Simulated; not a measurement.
Fm2+, configuration [Rn] 5f12. Calculated with a radial shooting solver on a logarithmic mesh with Libxc functionals: Dirac Kohn-Sham, PBEsol, spin-unpolarised, spherical densities, finite nucleus; open shells fill j = l - 1/2 first; Fermi nuclear charge, rms radius 5.89 fm (estimated from 0.836 A^(1/3) + 0.57 fm).

Normalised radial functions P(r) = r R(r) (large component), r in bohr:

```
   r/bohr * 6s1/2, o 6p3/2, + 5f7/2 (the largest magnitude, 1.06, reaches the edge; | marks zero, & curves that meet)
 0.002194                             &  *
 0.003406                             &   *
 0.005332                             +o  *
 0.008279                             +o *
  0.01285                             &  o
  0.01996                          *  +   o
  0.03124                       *     +   o
  0.04851                           * |+o
  0.07531                         o   |  +  *
   0.1169                        o    |     * +
    0.183                     *       |   o        +
   0.2842                        *    |      o  +
   0.4413                     &       |              *
   0.6852     +                o    * |
    1.064  *  +                       |               o
    1.665           *   +             |                     o
    2.586                        +*   |         o
    4.015                            +* o
```

6s1/2: eigenvalue -74.189 eV, 5 radial nodes at r = 0.0131, 0.0553, 0.143, 0.312, 0.664 bohr, <r> = 1.26 bohr, 90 % of the charge inside 1.79 bohr. 6p3/2: eigenvalue -36.364 eV, 4 radial nodes at r = 0.0561, 0.157, 0.355, 0.789 bohr, <r> = 1.68 bohr, 90 % of the charge inside 2.43 bohr. 5f7/2: eigenvalue -18.549 eV, 1 radial node at r = 0.373 bohr, <r> = 1.13 bohr, 90 % of the charge inside 1.84 bohr.

The run behind this needed 0.27 s of wall time on one thread (processor not recorded).
